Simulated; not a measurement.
Effect of the nuclear size on the hassium ion Hs16+, [Rn] 5f6. All-electron calculation, Dirac Kohn-Sham, exchange-only LDA, spin-unpolarised, spherical densities, finite nucleus; open shells are shared between the two j in proportion to 2j + 1; Fermi nuclear charge, rms radius 5.97 fm. Program: a radial shooting solver on a logarithmic mesh with Libxc functionals. The rms radius is varied about that value; shifts are against it.

rms radius (fm),total energy shift (eV),density at nucleus (e/bohr^3),1s1/2 shift (meV),2s1/2 shift (meV),5p1/2 shift (meV),6s1/2 shift (meV),6p1/2 shift (meV),6p3/2 shift (meV),7s1/2 (empty) shift (meV)
5.2327,-410,2.735e+07,-149000,-30200,-83.3,-181,-21.5,12.4,-69.7
5.5549,-231,2.601e+07,-84000,-17000,-47.0,-102,-12.1,6.99,-39.3
5.9666,0,2.449e+07,0.000,0.000,0.000,0.000,0.000,0.000,0.000
6.4917,299,2.281e+07,109000,22000,61.1,131,15.8,-9.03,50.7
7.0048,594,2.139e+07,216000,43700,122,261,31.5,-18.0,101

Slopes of the eigenvalues against <r^2> in GHz/fm^2, as finite differences over the two radii next to the reference (eigenvalue slopes, not the field-shift constants of lines): 1s1/2 4120000, 2s1/2 835000, 5p1/2 2320, 6s1/2 5000, 6p1/2 598, 6p3/2 -343, 7s1/2 (empty) 1930.

Cost: 5 timed runs behind this took 0.18 s of wall time each, on one thread (processor not recorded).
